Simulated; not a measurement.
`CB(O)[SiH3]`, relaxed with RKS PBE-D4/def2-SVP from a rough embedded geometry. The force threshold is 0.03 eV/Å; the program also tests the step.

The species carries charge 0 and has multiplicity 1.

Start:

```xyz
11

C    -0.605    1.271    0.510
B     0.381    0.122    0.313
O     1.726    0.216    0.874
Si   -0.177   -1.486   -0.746
H    -0.987    1.693   -0.429
H    -1.542    0.938    1.102
H    -0.162    2.111    1.100
H     2.246    0.625    0.080
H     0.701   -1.577   -1.883
H    -1.556   -1.292   -1.110
H    -0.026   -2.621    0.188
```

Q: By how much does the energy fall, and how many steps does the optimiser take? (Estimate.)

A: The calculation gave: 110.86 kJ/mol, in 17 steps, 1 of them rejected.

Q: Which bonds change most? (Estimate.)

A: the program gave: B2–O3 from 1.460 to 1.368 Å; Si4–H9 from 1.440 to 1.514 Å; Si4–H10 from 1.439 to 1.509 Å; O3–H8 from 1.034 to 0.975 Å.

Q: Give the relaxed structure. (Best estimate.)

A: the program gave:
```xyz
11

C    -0.684    1.316    0.755
B     0.407    0.355    0.153
O     1.716    0.743    0.243
Si   -0.101   -1.425   -0.737
H    -1.339    1.694   -0.061
H    -1.364    0.772    1.446
H    -0.248    2.186    1.285
H     2.330    0.104   -0.164
H     1.094   -2.089   -1.390
H    -1.157   -1.253   -1.801
H    -0.653   -2.404    0.272
```
